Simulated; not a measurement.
Input:

Input:
```yaml
crystal:
  periodic: [false, false, false]
  atoms:
    - {symbol: Tl, position_ang: [-0.00000000, -0.00000000, -1.13760339]}
    - {symbol: I, position_ang: [0.00000000, 0.00000000, 1.73860141]}
basis:
  gaussian:
    orbitals: def2-TZVPD
hamiltonian:
  xc: {name: PBE-QIDH}
magnetization: {spin_polarized: false}
correlation: {electrons: outside_noble_gas}
```

### Question
Which total energy does the run end on?

### Answer
-469.69698 Eh (PBE-QIDH/def2-TZVPD). The basis has 115 functions.
